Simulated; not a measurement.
**Nudged elastic band run: Si₁₆F**

Input file:

```yaml
crystal:
  lattice:
    - [0.0, 5.43, 5.43]
    - [5.43, 0.0, 5.43]
    - [5.43, 5.43, 0.0]
  atoms:
    - { symbol: Si, position: [-0.0107782, 0.0034513, 0.00383255] }
    - { symbol: Si, position: [0.12682731, 0.12617806, 0.1206819] }
    - { symbol: Si, position: [0.00232169, 0.00298309, 0.49292595] }
    - { symbol: Si, position: [0.11292023, 0.13222694, 0.62257642] }
    - { symbol: Si, position: [0.00114318, 0.5005524, -0.00230367] }
    - { symbol: Si, position: [0.12682788, 0.62627059, 0.12066847] }
    - { symbol: Si, position: [0.00231682, 0.50172539, 0.49292138] }
    - { symbol: Si, position: [0.12635881, 0.62577017, 0.62205053] }
    - { symbol: Si, position: [0.504014, 0.00345773, 0.00381358] }
    - { symbol: Si, position: [0.61697746, 0.1164271, 0.15011857] }
    - { symbol: Si, position: [0.48497987, -0.01556144, 0.54611468] }
    - { symbol: Si, position: [0.63282514, 0.13222377, 0.62254981] }
    - { symbol: Si, position: [0.50401336, 0.48866864, 0.00381394] }
    - { symbol: Si, position: [0.6267702, 0.62627188, 0.12063936] }
    - { symbol: Si, position: [0.50358006, 0.50173135, 0.49291547] }
    - { symbol: Si, position: [0.63281482, 0.61237132, 0.62254928] }
    - { symbol: F, position: [0.38878947, 0.88810011, 0.83494127] }
magnetization:
  spin_polarized: true
basis:
  ecutwfc: 500.0
kpoints:
  mp_grid: { grid: [2, 2, 2] }
hamiltonian:
  xc: r2scan
  pseudopotentials: { kind: paw, paw: { folder: soft_1 } }
scf:
  occupations: { method: fermi_dirac, width: 0.05 }
  lower_state_search: "off"
neb:
  images: 5
  f_tol: 0.05
  initial_path: idpp
  max_iterations: 14
  final_atoms:
    - { symbol: Si, position: [-0.00116918, 0.00310996, -0.00121015] }
    - { symbol: Si, position: [0.12288856, 0.1322659, 0.12283404] }
    - { symbol: Si, position: [0.01224788, 0.002531, 0.49236684] }
    - { symbol: Si, position: [0.12286713, 0.13228932, 0.62152702] }
    - { symbol: Si, position: [-0.0016538, 0.5045312, -0.00170262] }
    - { symbol: Si, position: [0.12404175, 0.62746763, 0.12398938] }
    - { symbol: Si, position: [-0.00166538, 0.50456149, 0.49831291] }
    - { symbol: Si, position: [0.13603655, 0.62127543, 0.62109658] }
    - { symbol: Si, position: [0.49242297, 0.00252497, 0.01219169] }
    - { symbol: Si, position: [0.62157027, 0.13228654, 0.12281949] }
    - { symbol: Si, position: [0.49240526, 0.00258237, 0.49235492] }
    - { symbol: Si, position: [0.64016046, 0.07914408, 0.64010697] }
    - { symbol: Si, position: [0.4983692, 0.50455497, -0.00171506] }
    - { symbol: Si, position: [0.62114875, 0.6212758, 0.13597963] }
    - { symbol: Si, position: [0.50825586, 0.47483904, 0.50819501] }
    - { symbol: Si, position: [0.62112376, 0.62131321, 0.62107544] }
    - { symbol: F, position: [0.7364633, 0.79019786, 0.73637692] }
  order_check: false
```

Run as:

```bash
$ dft run input.yaml --threads 4 --pin off --max-ram 10240MiB --backend cpu --events-out ev --progress --plain --runs-dir out
```

Output, in part (warnings, iteration lines):

```
NEB end point (image 0): max|allowed force component| = 5.421e-3 eV/Å (the criterion of neb.relax_end_points is 1.000e-2)
NEB end point (image 6): max|allowed force component| = 3.763e-3 eV/Å (the criterion of neb.relax_end_points is 1.000e-2)
NEB iter   1: max|band force component| = 7.687e-1 eV/Å  barrier→ = 0.8186 eV  barrier← = 0.8186 eV  Δτ_max = 0.0977 Å  (87 SCF iters)
NEB iter   2: max|band force component| = 2.137e-1 eV/Å  barrier→ = 0.6586 eV  barrier← = 0.6586 eV  CI = image 3  Δτ_max = 0.0655 Å  (39 SCF iters)
NEB iter   3: max|band force component| = 1.570e-1 eV/Å  barrier→ = 0.6272 eV  barrier← = 0.6272 eV  CI = image 3  Δτ_max = 0.0270 Å  (38 SCF iters)
NEB iter   4: max|band force component| = 9.389e-2 eV/Å  barrier→ = 0.6225 eV  barrier← = 0.6225 eV  CI = image 3  Δτ_max = 0.0374 Å  (33 SCF iters)
NEB iter   5: max|band force component| = 7.818e-2 eV/Å  barrier→ = 0.6183 eV  barrier← = 0.6182 eV  CI = image 3  Δτ_max = 0.0869 Å  (35 SCF iters)
NEB iter   6: max|band force component| = 1.724e-1 eV/Å  barrier→ = 0.5937 eV  barrier← = 0.5937 eV  CI = image 3  Δτ_max = 0.0436 Å  (39 SCF iters)
NEB iter   7: max|band force component| = 1.898e-1 eV/Å  barrier→ = 0.5750 eV  barrier← = 0.5750 eV  CI = image 3  Δτ_max = 0.0435 Å  (37 SCF iters)
NEB iter   8: max|band force component| = 1.767e-1 eV/Å  barrier→ = 0.5682 eV  barrier← = 0.5682 eV  CI = image 3  Δτ_max = 0.0435 Å  (38 SCF iters)
NEB iter   9: max|band force component| = 1.309e-1 eV/Å  barrier→ = 0.5638 eV  barrier← = 0.5638 eV  CI = image 3  Δτ_max = 0.0873 Å  (37 SCF iters)
NEB iter  10: max|band force component| = 1.113e-1 eV/Å  barrier→ = 0.5615 eV  barrier← = 0.5615 eV  CI = image 3  Δτ_max = 0.0875 Å  (39 SCF iters)
NEB iter  11: max|band force component| = 1.582e-1 eV/Å  barrier→ = 0.5610 eV  barrier← = 0.5610 eV  CI = image 3  Δτ_max = 0.0437 Å  (34 SCF iters)
NEB iter  12: max|band force component| = 3.876e-1 eV/Å  barrier→ = 0.5608 eV  barrier← = 0.5608 eV  CI = image 3  Δτ_max = 0.0218 Å  (29 SCF iters)
NEB iter  13: max|band force component| = 9.830e-2 eV/Å  barrier→ = 0.5608 eV  barrier← = 0.5608 eV  CI = image 3  Δτ_max = 0.0352 Å  (26 SCF iters)
NEB iter  14: max|band force component| = 6.281e-2 eV/Å  barrier→ = 0.5608 eV  barrier← = 0.5608 eV  CI = image 3  Δτ_max = 0.0083 Å  (27 SCF iters)
Error: NEB band did not converge after 14 iterations: max|band force component| = 6.28e-2 eV/Å (threshold 5.0e-2); raise `neb.max_iterations` in a new run, which can start from the last band evaluated (`neb.initial_path`, with `crystal.atoms` and `neb.final_atoms` set to its first and last images), …
```

The run ended unconverged. The band didn't meet its force threshold, so its energies are provisional: the largest band force was still 0.06 eV/Å, and over the last iterations the top stayed at 0.56 eV. Limits of this set-up: coarse k mesh, a small cell, in which the defect meets its images, a typed lattice constant that wasn't relaxed here.

Final band (atoms are numbered from 1 in the order of the input):

| image | path coordinate (Å) | energy (eV) | Si11–F17 (Å) | Si12–F17 (Å) |
| --- | --- | --- | --- | --- |
| 0 | 0.00 | 0.00 | 1.81 | 2.66 |
| 1 | 0.64 | 0.25 | 2.29 | 2.36 |
| 2 | 1.28 | 0.41 | 2.34 | 1.76 |
| 3 | 1.92 | 0.56 | 2.37 | 1.78 |
| 4 | 2.33 | 0.43 | 2.45 | 1.80 |
| 5 | 2.73 | 0.13 | 2.56 | 1.81 |
| 6 | 3.14 | 0.00 | 2.66 | 1.81 |

Time of the run: 16 min on 4 threads of Arm Neoverse V2 (shared host), peak memory 5.7 GiB.
